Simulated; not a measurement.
Gas-phase electronic energies from the program, PBE0-D4/def2-TZVP geometries. CBS: MP2 limit from def2 TZ/QZ plus the TZ coupled-cluster correction, frozen cores. This one scheme is used for every species. DFT in def2-TZVPP. HSE06 is defined as in plane-wave codes. Scalar relativity is left out up to krypton. Each species was taken in one conformer, which may not be the lowest.

`CC[CH2][Zn][CH3]` + H₂ → `[CH3][ZnH]` + propane  (hydrogenolysis of a Zn–C bond)

```tsv
level	ΔE (kcal/mol)	difference from CCSD(T)/CBS
PBE-D4	-10.7	-0.1
HSE06-D4	-12.3	-1.7
BHLYP-D4	-14.5	-3.9
PBE-QIDH	-12.5	-1.9
LC-ωPBE	-13.9	-3.3
HF/def2-SVP	-20.1	-9.5
MP2/def2-SVP	-10.3	0.3
CCSD/def2-SVP	-13.3	-2.7
MP2/def2-TZVPP	-9.4	1.2
SCS-MP2/def2-QZVPP	-11.0	-0.4
CCSD(T)/CBS	-10.6	0
```

Largest T1 diagnostic among the species: 0.014.

In def2-TZVPP, CCSD(T) changes the Hartree–Fock value by +9.1 kcal/mol (the triples alone add +1.6 kcal/mol) and MP2 changes it by +11.3 kcal/mol. The D4 term adds +2.1 kcal/mol with B3LYP and +1.2 kcal/mol with PBE0; it sums over pairs of atoms, weighted by their polarisabilities, and B3LYP, whose exchange is more repulsive, gets the larger term. Leaving LDA and LC-ωPBE aside and taking each functional with its dispersion term where it has one, the values, not all of them listed here, spread over 5.3 kcal/mol, from B97M-V to revPBE-D4. LDA lies +1.3 kcal/mol from PBE without D4.

CCSD(T)/CBS has its own doubt, a few kJ/mol, so smaller differences from it don't rank the levels.

B3LYP here is the variant with VWN-RPA as its local correlation; programs differ in this.

Wall times of runs on species here (2 to 15 atoms): CCSD(T)/def2-QZVPP single point, 0.15 s on 2 threads; PBE0-D4/def2-TZVP vibrational analysis (4 runs), 0.15 s to 2.1 min each on 2 to 4 threads, plus one NVIDIA H100 GPU for one of the runs. They ran on AMD EPYC 7R13 or Arm Neoverse V2 (where recorded). Some hosts and some GPUs were shared with other jobs. The program was a development build.
